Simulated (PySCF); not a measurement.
C$_{3}$H$_{12}$AlN, triplet, at a GFN2-xTB geometry (such geometries of metal compounds can be far from the true shape) (a higher spin typed on purpose: for a closed-shell molecule this is an excited state); MP2/STO-3G in PySCF.

Input for PySCF:
```python
from pyscf import gto, scf, mp

mol = gto.Mole()
mol.atom = '''
    Al    0.813566    1.361639    0.786624
    H     2.217642    0.673080    0.374857
    H    -0.517168    1.226941    1.998833
    H     0.902724    0.521522    2.271996
    C     0.307018   -0.292106   -1.583129
    N    -0.222163   -0.292534   -0.230092
    C    -1.660441   -0.094873   -0.263998
    C     0.105930   -1.542597    0.429913
    H    -0.115123   -1.102721   -2.187605
    H     1.389559   -0.398474   -1.538947
    H     0.079775    0.664132   -2.055752
    H    -2.048645   -0.098386    0.753173
    H    -2.166000   -0.874479   -0.845660
    H    -1.875756    0.877798   -0.707868
    H    -0.276552   -2.409259   -0.121690
    H     1.189133   -1.616061    0.513502
    H    -0.315854   -1.540198    1.432973
'''
mol.basis = 'sto-3g'
mol.charge = 0
mol.spin = 2
mol.verbose = 4
mol.build()

mf = scf.UHF(mol)
mf.kernel()

pt = mp.MP2(mf)
pt.kernel()
print('E(MP2) = %.10f' % pt.e_tot)
```

### Question
Write the output that PySCF gives for this input, abridged.

### Answer

```
PySCF version 2.14.0

[INPUT] verbose = 4
[INPUT] num. atoms = 17
[INPUT] num. electrons = 50
[INPUT] charge = 0
[INPUT] spin (= nelec alpha-beta = 2S) = 2
[INPUT] symmetry False subgroup None
[INPUT] Mole.unit = angstrom
[INPUT] Symbol           X                Y                Z      unit          X                Y                Z       unit  Magmom
[INPUT]  1 Al     0.813566000000   1.361639000000   0.786624000000 AA    1.537416924258   2.573124790527   1.486503923010 Bohr   0.0
[INPUT]  2 H      2.217642000000   0.673080000000   0.374857000000 AA    4.190736022333   1.271936859922   0.708377065876 Bohr   0.0
[INPUT]  3 H     -0.517168000000   1.226941000000   1.998833000000 AA   -0.977305880389   2.318582461000   3.777246938743 Bohr   0.0
[INPUT]  4 H      0.902724000000   0.521522000000   2.271996000000 AA    1.705901126072   0.985533747935   4.293450196107 Bohr   0.0
[INPUT]  5 C      0.307018000000  -0.292106000000  -1.583129000000 AA    0.580179935312  -0.552000339342  -2.991680229857 Bohr   0.0
[INPUT]  6 N     -0.222163000000  -0.292534000000  -0.230092000000 AA   -0.419827225012  -0.552809142124  -0.434810863453 Bohr   0.0
[INPUT]  7 C     -1.660441000000  -0.094873000000  -0.263998000000 AA   -3.137778735999  -0.179283986616  -0.498883917433 Bohr   0.0
[INPUT]  8 C      0.105930000000  -1.542597000000   0.429913000000 AA    0.200178688375  -2.915085850576   0.812417827390 Bohr   0.0
[INPUT]  9 H     -0.115123000000  -1.102721000000  -2.187605000000 AA   -0.217550940638  -2.083840681807  -4.133974318729 Bohr   0.0
[INPUT] 10 H      1.389559000000  -0.398474000000  -1.538947000000 AA    2.625885943925  -0.753006727760  -2.908188350221 Bohr   0.0
[INPUT] 11 H      0.079775000000   0.664132000000  -2.055752000000 AA    0.150752901587   1.255027590560  -3.884808260027 Bohr   0.0
[INPUT] 12 H     -2.048645000000  -0.098386000000   0.753173000000 AA   -3.871377976460  -0.185922594491   1.423290694417 Bohr   0.0
[INPUT] 13 H     -2.166000000000  -0.874479000000  -0.845660000000 AA   -4.093146785808  -1.652525811684  -1.598065794500 Bohr   0.0
[INPUT] 14 H     -1.875756000000   0.877798000000  -0.707868000000 AA   -3.544665116510   1.658797812691  -1.337676652344 Bohr   0.0
[INPUT] 15 H     -0.276552000000  -2.409259000000  -0.121690000000 AA   -0.522607539201  -4.552839673143  -0.229960772098 Bohr   0.0
[INPUT] 16 H      1.189133000000  -1.616061000000   0.513502000000 AA    2.247135695682  -3.053912690591   0.970378144416 Bohr   0.0
[INPUT] 17 H     -0.315854000000  -1.540198000000   1.432973000000 AA   -0.596877555348  -2.910552397603   2.707926513896 Bohr   0.0

nuclear repulsion = 250.48904844665
number of shells = 29
number of NR pGTOs = 123
number of NR cGTOs = 41
basis = sto-3g
ecp = {}

******** <class 'pyscf.scf.uhf.UHF'> ********
method = UHF
initial guess = minao
damping factor = 0
level_shift factor = 0
DIIS = <class 'pyscf.scf.diis.CDIIS'>
diis_start_cycle = 1
diis_space = 8
diis_damp = 0
SCF conv_tol = 1e-09
SCF conv_tol_grad = None
SCF max_cycles = 50
direct_scf = True
direct_scf_tol = 1e-13
number electrons alpha = 26  beta = 24
Set gradient conv threshold to 3.16228e-05
init E= -412.173867809198

cycle= 1 E= -411.653260628712  delta_E= 0.521  |g|= 0.216  |ddm|= 3.34
cycle= 2 E= -411.708273576306  delta_E= -0.055  |g|= 0.071  |ddm|= 0.445
cycle= 3 E= -411.715351927478  delta_E= -0.00708  |g|= 0.0218  |ddm|= 0.184
cycle= 4 E= -411.716191074482  delta_E= -0.000839  |g|= 0.00722  |ddm|= 0.0667
cycle= 5 E= -411.716317652856  delta_E= -0.000127  |g|= 0.00237  |ddm|= 0.0289
cycle= 6 E= -411.716334819235  delta_E= -1.72e-05  |g|= 0.000882  |ddm|= 0.0114
cycle= 7 E= -411.716337117002  delta_E= -2.3e-06  |g|= 0.000345  |ddm|= 0.00425
cycle= 8 E= -411.716337415265  delta_E= -2.98e-07  |g|= 0.000137  |ddm|= 0.0015
cycle= 9 E= -411.716337468854  delta_E= -5.36e-08  |g|= 3.93e-05  |ddm|= 0.000716
cycle= 10 E= -411.716337473237  delta_E= -4.38e-09  |g|= 1.27e-05  |ddm|= 0.000201
cycle= 11 E= -411.716337473735  delta_E= -4.98e-10  |g|= 4.62e-06  |ddm|= 6.63e-05
Extra cycle  E= -411.71633747378  delta_E= -4.48e-11  |g|= 2.81e-06  |ddm|= 1.39e-05
converged SCF energy = -411.71633747378  <S^2> = 2.0393786  2S+1 = 3.0261386

******** <class 'pyscf.mp.ump2.UMP2'> ********
nocc = (np.int64(26), np.int64(24)), nmo = (41, 41)
E(UMP2) = -411.95938872628  E_corr = -0.243051252500414
E(SCS-UMP2) = -411.983442870554  E_corr = -0.267105396774132
E_corr(same-spin) = -0.0283339687227284
E_corr(oppo-spin) = -0.214717283777686
E(MP2) = -411.9593887263
```
